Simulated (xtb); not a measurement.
Al$_{2}$Br$_{2}$F$_{4}$, singlet, geometry from GFN2-xTB (such geometries of metal compounds can be far from the true shape).

Here is a job for xtb.
```
$ xtb mol.xyz --gfn 1 --gbsa water --json

# file mol.xyz
8

Al     1.55810956    -0.00134451     0.00036310
Al    -1.55809240     0.00136709     0.00731589
Br     0.00155530     1.81553385    -0.01098241
F      2.26190107     0.00238496     1.47426211
F      2.27338087    -0.00628316    -1.46799452
Br    -0.00158050    -1.81556702    -0.00029714
F     -2.25529235     0.00631564     1.48434075
F     -2.27991639    -0.00232106    -1.45783533
```

**Question.** What is the computed dipole moment (GFN1-xTB with GBSA(water) (xtb))?

**Answer.** 0.02 D, which is zero in effect: the ideal doubly bridged shape has no dipole by symmetry, and the remainder comes from slight distortions of the geometry

**Question.** What are the computed Mulliken partial charges in atom order (GFN1-xTB with GBSA(water))?

**Answer.** Al1 0.67, Al2 0.67, Br3 0.02, F4 -0.34, F5 -0.34, Br6 0.02, F7 -0.34, F8 -0.34

**Question.** Give the HOMO-LUMO gap at the level GFN1-xTB with GBSA(water).

**Answer.** 4.84 eV
